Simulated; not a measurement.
Reactions of `CC[Se]C`.

Gas-phase electronic energies from the program, PBE0-D4/def2-TZVP geometries. CBS: MP2 limit from def2 TZ/QZ plus the TZ coupled-cluster correction, frozen cores. This one scheme is used for every species, atoms too. DFT in def2-TZVPP. Open shells (•) are unrestricted, without spin–orbit coupling. Spin–orbit coupling would lower the free atoms: a little for C; clearly for Se. For Se outer-core shells are correlated without core-valence functions, so the limit isn't a true one: a few kJ/mol of doubt a bond, and 10 to 20 or more in all where bonds break to atoms. Scalar relativity is left out up to krypton. One conformer a species, not always the lowest.

```
                                                reaction  B2PLYP (kJ/mol)
                 `CC[Se]C` + `OBO` → `CC[Se]B(O)O` + CH₄             -100
                        `CC[Se]C` + H₂ → `CC[SeH]` + CH₄              -74
                       `CC[Se]C` + H₂O → `C[Se]CO` + CH₄               26
        `CC[Se]C` + `C[SiH2]O` → `CCO[SiH2]C` + `C[SeH]`               40
                       `CC[Se]C` + NH₃ → `C[Se]CN` + CH₄               16
`CC[Se]C` + `O[Si](O)(O)S` → `CCS[Si](O)(O)O` + `C[SeH]`               11
                   `CC[Se]C` + `C=N` → `CC[Se]C=N` + CH₄              -42
                           `CC[Se]C` → 3 C• + 8 H• + Se•             4335
                     `CC[Se]C` + `BF` → `CC[Se]BF` + CH₄             -130
 `CC[Se]C` + trifluoromethane → `C[Se]C(F)(F)F` + ethane               13
```

**Question.** Give the CCSD(T)/CBS values in the same order. (An estimate is asked.)

**Answer.** The program gave: -104, -68, 38, 46, 23, 10, -37, 4386, -131, 15 kJ/mol.

Largest T1 diagnostic: 0.013, for `BF`.

Wall times of runs on species here (2 to 15 atoms): PBE0-D4/def2-TZVPP single point (22 runs), 0.05 to 6.5 s each on 2 to 4 threads, plus one NVIDIA H100 GPU for 3 of the runs; PBE0-D4/def2-TZVP relaxation (22 runs), 0.15 to 58 s each on 2 to 4 threads, plus one NVIDIA H100 GPU for 3 of the runs. They ran on various AMD EPYC and Arm Neoverse processors (where recorded). Some hosts and some GPUs were shared with other jobs. The program was a development build.
